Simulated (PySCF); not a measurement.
Al2(mu-Cl)2(Me)4 (C4H12Al2Cl2), SMILES [CH3][Al]([CH3])[Cl].[CH3][Al]([CH3])[Cl] (of the two monomers; the molecule is their bridged dimer), neutral, multiplicity 1.

Geometry optimised at PBE0-D3(BJ)/def2-SVP. The isomer is the one that the SMILES or the coordinates give; other isomers of the formula were not compared.

Two levels are set side by side: PBE/def2-SVP (PySCF) and M06-2X/def2-SVP (PySCF). Same geometry, gas phase. Differences are taken from unrounded values.

```tsv
quantity	M06-2X	PBE	PBE minus M06-2X
orbital gap (eV)	9.87	5.98	-3.89
highest occupied level (eV)	-8.83	-6.34	2.50
lowest empty level (eV)	1.04	-0.36	-1.39
mean polarisability (bohr³)	104.8	109.6	4.8
```

Without exact exchange PBE keeps part of each electron's self-repulsion, which lifts occupied levels and narrows the gap. PBE's more diffuse valence density responds more strongly to a field. Differences between two approximate levels are no errors against the true value.

Rough cost on one machine, each run with all the roots and properties that it gave: M06-2X against PBE about 3 times.
